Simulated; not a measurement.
Reactions of `O[Si](F)(Cl)Br`.

Gas-phase electronic energies from the program, PBE0-D4/def2-TZVP geometries. CBS: MP2 limit from def2 TZ/QZ plus the TZ coupled-cluster correction, frozen cores. This one scheme is used for every species. Open shells (•) are unrestricted, without spin–orbit coupling. def2 core potentials past Kr. For Br, Te outer-core shells are correlated without core-valence functions, which leaves a few kJ/mol of doubt a bond. Scalar relativity is left out up to krypton. One conformer a species, not always the lowest.

```csv
reaction,CCSD(T)/CBS(def2) (eV)
`O[Si](F)(Cl)Br` → `[OH]`• + `F[Si](Cl)Br`•,5.93
`O[Si](F)(Cl)Br` + CH₃OH → `CO[Si](O)(Cl)Br` + H–F,?
`O[Si](F)(Cl)Br` + H₂Te → `O[Si](F)(Cl)[TeH]` + HBr,0.37
`O[Si](F)(Cl)Br` + `C=N` → `C=N[Si](O)(F)Cl` + HBr,0.38
`O[Si](F)(Cl)Br` + HBr → `F[Si](Cl)(Br)Br` + H₂O,?
`O[Si](F)(Cl)Br` → `FBr` + `O[Si]Cl`,6.45
`O[Si](F)(Cl)Br` + `OCB(F)O[SiH3]` → `O[Si](F)(Cl)O[SiH3]` + `OCB(F)Br`,0.25
`O[Si](F)(Cl)Br` + HBr → `O[Si](Cl)(Br)Br` + H–F,0.54
`O[Si](F)(Cl)Br` → `Cl[Si]Br` + `OF`,8.51
`O[Si](F)(Cl)Br` + NH₃ → `N[Si](O)(F)Cl` + HBr,?
```

Question: Fill in the missing values. (An estimate is asked.)

Answer: the program gave: `O[Si](F)(Cl)Br` + CH₃OH → `CO[Si](O)(Cl)Br` + H–F: +0.24 eV; `O[Si](F)(Cl)Br` + HBr → `F[Si](Cl)(Br)Br` + H₂O: +0.21 eV; `O[Si](F)(Cl)Br` + NH₃ → `N[Si](O)(F)Cl` + HBr: +0.17 eV.

Largest T1 diagnostic: 0.014, for `O[Si]Cl`.

Wall times of runs on species here (2 to 12 atoms): PBE0-D4/def2-TZVP relaxation (23 runs), 0.76 s to 3.3 min each on 2 to 4 threads, plus one NVIDIA H100 GPU for 2 of the runs; PBE0-D4/def2-TZVP vibrational analysis (19 runs), 0.8 s to 3.1 min each on 2 to 4 threads. They ran on various AMD EPYC, Arm Neoverse and Intel Xeon processors (where recorded). Some hosts and some GPUs were shared, and the program was a development build.
